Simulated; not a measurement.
These are the eigenvalues of the occupied orbitals of an atom or ion with whole-number occupations (eV). Method: Dirac Kohn-Sham, PBE, spin-unpolarised, spherical densities, finite nucleus; Fermi nuclear charge, rms radius of each element as measured or else 0.836 A^(1/3) + 0.57 fm; computed with a radial shooting solver on a logarithmic mesh with Libxc functionals.

1s1/2: -153263.9
2s1/2: -29950.87
2p1/2: -29053.37
2p3/2: -22223.29
3s1/2: -7830.349
3p1/2: -7405.903
3p3/2: -5786.502
3d3/2: -5120.025
3d5/2: -4816.501
4s1/2: -2128.859
4p1/2: -1928.180
4p3/2: -1482.790
4d3/2: -1167.244
4d5/2: -1089.636
4f5/2: -673.8736
4f7/2: -651.9390
5s1/2: -507.1444
5p1/2: -422.3874
5p3/2: -304.1392
5d3/2: -180.3307
5d5/2: -163.0268
6s1/2: -82.9244
6p1/2: -57.0222
6p3/2: -38.4543
5f5/2: -25.7445
5f7/2: -23.0843
7s1/2: -14.6591
6f5/2: -2.5093
6f7/2: -2.5031

Which element is it, and in what charge state? The configuration may be excited. Open shells, if any, are shared by 2j + 1.

Answer. Z = 103, lawrencium, charge +1: Lr+ in [Rn] 5f14 7s1 6f1. The list shows which subshells hold electrons but not how many an open one holds; the 1s level, -5632.3 hartree, gives Z - s = 106.1 by -(Z - s)^2/2, which with screening and relativity narrows Z to a few neighbours, and the depths of the outer levels then fix element, charge and occupations together.

Cost: the calculation behind this needed 0.22 s on one thread (processor not recorded).
